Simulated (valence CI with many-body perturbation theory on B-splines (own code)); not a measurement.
## Sg XCI: electric-dipole lines

Calculated by relativistic CI+MBPT: six valence electrons over a frozen Dirac-Fock core [Ne], a basis of 9 s, 9 p, 8 d, 6 f, 3 g, 1 h functions for each j, with the one-electron correlation potential Σ1 (screened to all orders), the two-electron term Σ2, the three-electron term Σ3, Breit, model QED; selected single and double excitations, second order for the rest, scaled by the run's own slope (own B-spline code, finite nucleus).

No measured spectrum was set against this ion. As an estimate, large intervals hold to a few tenths of a per cent, small ones and those within an open d or f shell to about a per cent. Among the levels kept, up to 1500 cm⁻¹ of a level comes from second order outside the variational space, and about a tenth of that is noise between levels of different J, which matters for small intervals.

Lines 51 to 100 of 190 in falling wavelength, among levels below 2980.9 eV, chosen from the strongest by gf and those to the six lowest levels. Wavelengths and rates use the calculated energies. Electric multipoles are in the length gauge with retardation, E1 and E2 with the static RPA response of the core. Weak lines are less certain than strong ones. Lines between different terms over intervals too small for the method are left out, as are lines whose strength nearly cancels. The highest levels of a list are the least certain.

Levels are named by their leading jj configuration (3d3/2^4 stands for four electrons in 3d with j = 3/2), which in mixed levels can hold well under half, so a name can repeat and another be missing. Letters in brackets count levels of one name in rising energy.

```csv
λ vac (Å),Upper,Lower,A (s⁻¹),S (a.u.) with core polarisation,S without
34.44,(3s^2 3p1/2^2 3p3/2 3d3/2) J=1,(3s^2 3p1/2^2 3p3/2^2) J=0,1.58e+10,9.58e-04,9.67e-04
34.44,(3s 3p1/2^2 3p3/2^2 3d3/2) J=1 [a],(3s 3p1/2^2 3p3/2^3) J=2,6.40e+10,3.87e-03,3.91e-03
34.40,(3s^2 3p1/2 3p3/2 3d3/2^2) J=2,(3s^2 3p1/2 3p3/2^2 3d3/2) J=3 [a],5.89e+10,5.91e-03,5.98e-03
34.39,(3s^2 3p1/2 3p3/2^2 3d3/2) J=1 [b],(3s^2 3p1/2 3p3/2^3) J=2,1.24e+11,7.45e-03,7.53e-03
34.27,(3s^2 3p1/2 3p3/2^2 3d3/2) J=0,(3s^2 3p1/2 3p3/2^3) J=1,4.29e+10,8.51e-04,8.59e-04
34.27,(3s^2 3p1/2^2 3d3/2 3d5/2) J=3,(3s^2 3p1/2^2 3p3/2 3d5/2) J=3,9.00e+09,1.25e-03,1.26e-03
34.15,(3s 3p1/2^2 3p3/2^2 3d3/2) J=2 [c],(3s^2 3p1/2 3p3/2^2 3d3/2) J=3 [b],2.07e+10,2.03e-03,2.06e-03
33.98,(3s 3p1/2^2 3p3/2^2 3d3/2) J=1 [b],(3s^2 3p1/2 3p3/2^2 3d3/2) J=0,4.26e+10,2.48e-03,2.50e-03
33.85,(3s^2 3p1/2 3p3/2 3d3/2^2) J=3 [a],(3s^2 3p1/2 3p3/2^2 3d3/2) J=4,1.31e+11,1.76e-02,1.78e-02
33.75,(3s 3p1/2^2 3p3/2^2 3d3/2) J=1 [b],(3s^2 3p1/2 3p3/2^2 3d3/2) J=2 [a],4.12e+10,2.34e-03,2.37e-03
33.54,(3s^2 3p1/2^2 3d3/2 3d5/2) J=1,(3s^2 3p1/2^2 3p3/2 3d5/2) J=1,8.15e+09,4.55e-04,4.59e-04
33.50,(3s 3p1/2^2 3p3/2^2 3d3/2) J=3,(3s 3p1/2^2 3p3/2^3) J=2,2.79e+10,3.62e-03,3.66e-03
33.49,(3s^2 3p1/2 3p3/2 3d3/2^2) J=1,(3s^2 3p1/2 3p3/2^2 3d3/2) J=1 [b],3.83e+10,2.13e-03,2.15e-03
33.42,(3s^2 3p1/2 3p3/2 3d3/2^2) J=2,(3s^2 3p1/2 3p3/2^2 3d3/2) J=2 [a],7.71e+09,7.11e-04,7.18e-04
33.30,(3s 3p1/2^2 3p3/2^2 3d3/2) J=0,(3s^2 3p1/2 3p3/2^2 3d3/2) J=1 [b],2.32e+11,4.23e-03,4.28e-03
33.08,(3s^2 3p1/2 3p3/2 3d3/2^2) J=3 [a],(3s^2 3p1/2 3p3/2^2 3d3/2) J=3 [a],1.60e+09,2.00e-04,2.02e-04
32.88,(3s^2 3p1/2^2 3p3/2 3d3/2) J=2,(3s^2 3p1/2^2 3p3/2^2) J=2,2.38e+10,2.09e-03,2.11e-03
32.72,(3s^2 3p1/2^2 3d3/2 3d5/2) J=2,(3s^2 3p1/2^2 3p3/2 3d5/2) J=3,1.76e+10,1.53e-03,1.54e-03
32.72,(3s^2 3p1/2^2 3d3/2^2) J=2,(3s^2 3p1/2^2 3p3/2 3d3/2) J=1,2.28e+10,1.97e-03,1.98e-03
32.67,(3s 3p1/2^2 3p3/2^2 3d3/2) J=1 [b],(3s^2 3p1/2 3p3/2^2 3d3/2) J=1 [a],1.76e+10,9.07e-04,9.15e-04
32.64,(3s^2 3p1/2^2 3d3/2^2) J=2,(3s^2 3p1/2^2 3p3/2 3d3/2) J=3,1.96e+10,1.68e-03,1.70e-03
32.56,(3s 3p1/2^2 3p3/2^2 3d3/2) J=1 [c],(3s^2 3p1/2 3p3/2^2 3d3/2) J=2 [b],1.85e+10,9.44e-04,9.57e-04
32.49,(3s^2 3p1/2 3p3/2 3d3/2^2) J=1,(3s^2 3p1/2 3p3/2^2 3d3/2) J=0,4.26e+09,2.16e-04,2.18e-04
32.29,(3s^2 3p1/2^2 3d3/2 3d5/2) J=4,(3s^2 3p1/2^2 3p3/2 3d5/2) J=3,9.68e+09,1.45e-03,1.46e-03
32.29,(3s^2 3p1/2 3p3/2 3d3/2^2) J=1,(3s^2 3p1/2 3p3/2^2 3d3/2) J=2 [a],5.75e+09,2.87e-04,2.90e-04
32.19,(3s 3p1/2^2 3p3/2^2 3d3/2) J=2 [b],(3s^2 3p1/2 3p3/2^2 3d3/2) J=1 [b],1.20e+10,9.88e-04,9.99e-04
32.00,(3s 3p1/2^2 3p3/2^2 3d3/2) J=2 [c],(3s^2 3p1/2 3p3/2^2 3d3/2) J=2 [b],9.90e+09,8.00e-04,8.11e-04
31.93,(3s^2 3p1/2^2 3d3/2 3d5/2) J=3,(3s^2 3p1/2^2 3p3/2 3d5/2) J=2,1.67e+10,1.88e-03,1.89e-03
31.91,(3s 3p1/2^2 3p3/2^2 3d3/2) J=2 [b],(3s^2 3p1/2 3p3/2^2 3d3/2) J=3 [a],2.18e+10,1.75e-03,1.77e-03
31.75,(3s^2 3p1/2 3p3/2 3d3/2^2) J=4,(3s^2 3p1/2 3p3/2^2 3d3/2) J=4,1.35e+10,1.91e-03,1.94e-03
31.72,(3s^2 3p1/2^2 3p3/2 3d3/2) J=3,(3s^2 3p1/2^2 3p3/2^2) J=2,9.84e+09,1.08e-03,1.09e-03
31.68,(3s^2 3p1/2 3p3/2^2 3d3/2) J=2 [b],(3s^2 3p1/2 3p3/2^3) J=2,1.38e+10,1.08e-03,1.09e-03
31.67,(3s^2 3p1/2 3p3/2 3d3/2^2) J=3 [b],(3s^2 3p1/2 3p3/2^2 3d3/2) J=4,1.25e+10,1.37e-03,1.39e-03
31.64,(3s^2 3p1/2^2 3p3/2 3d3/2) J=1,(3s^2 3p1/2^2 3p3/2^2) J=2,3.74e+10,1.75e-03,1.77e-03
31.49,(3s^2 3p1/2^2 3d3/2^2) J=2,(3s^2 3p1/2^2 3p3/2 3d3/2) J=2,2.79e+10,2.15e-03,2.17e-03
31.08,(3s^2 3p1/2 3p3/2 3d3/2^2) J=2,(3s 3p1/2^2 3p3/2^3) J=2,3.65e+09,2.71e-04,2.73e-04
31.07,(3s^2 3p1/2 3p3/2 3d3/2^2) J=4,(3s^2 3p1/2 3p3/2^2 3d3/2) J=3 [a],9.45e+09,1.26e-03,1.27e-03
30.72,(3s^2 3p1/2^2 3d3/2 3d5/2) J=3,(3s^2 3p1/2^2 3p3/2 3d5/2) J=4,1.30e+10,1.30e-03,1.31e-03
30.20,(3s^2 3p1/2 3p3/2 3d3/2^2) J=3 [b],(3s^2 3p1/2 3p3/2^2 3d3/2) J=2 [a],1.24e+10,1.18e-03,1.19e-03
30.12,(3s 3p1/2^2 3p3/2^2 3d3/2) J=1 [c],(3s^2 3p1/2 3p3/2^2 3d3/2) J=1 [b],1.56e+10,6.31e-04,6.37e-04
30.00,(3s^2 3p1/2 3p3/2 3d3/2^2) J=3 [a],(3s 3p1/2^2 3p3/2^3) J=2,3.58e+09,3.34e-04,3.38e-04
29.83,(3s^2 3p1/2^2 3d3/2 3d5/2) J=1,(3s^2 3p1/2^2 3p3/2 3d5/2) J=2,3.03e+10,1.19e-03,1.20e-03
29.82,(3s^2 3p1/2 3p3/2^2 3d3/2) J=3 [b],(3s^2 3p1/2 3p3/2^3) J=2,5.06e+09,4.63e-04,4.68e-04
29.45,(3s^2 3p1/2^2 3d3/2^2) J=0,(3s^2 3p1/2^2 3p3/2 3d3/2) J=1,9.73e+10,1.23e-03,1.24e-03
29.41,(3s 3p1/2^2 3p3/2^2 3d3/2) J=2 [c],(3s^2 3p1/2 3p3/2^2 3d3/2) J=3 [a],4.41e+10,2.77e-03,2.80e-03
29.14,(3s 3p1/2^2 3p3/2^2 3d3/2) J=1 [c],(3s^2 3p1/2 3p3/2^2 3d3/2) J=2 [a],3.17e+10,1.16e-03,1.17e-03
29.12,(3s^2 3p1/2^2 3d3/2 3d5/2) J=4,(3s^2 3p1/2^2 3p3/2 3d5/2) J=4,4.00e+10,4.38e-03,4.42e-03
29.04,(3s 3p1/2^2 3p3/2^2 3d3/2) J=2 [b],(3s 3p1/2^2 3p3/2^3) J=2,7.35e+09,4.44e-04,4.49e-04
28.69,(3s 3p1/2^2 3p3/2^2 3d3/2) J=2 [c],(3s^2 3p1/2 3p3/2^2 3d3/2) J=2 [a],7.43e+09,4.33e-04,4.37e-04
28.57,(3s^2 3p1/2 3p3/2^2 3d3/2) J=2 [c],(3s^2 3p1/2 3p3/2^3) J=2,7.36e+09,4.24e-04,4.29e-04
```

Timing: the calculation behind this took 7.2 min (wall time) on one thread of Intel Xeon at 2.3 GHz. The host was shared with other jobs, which can slow a run.
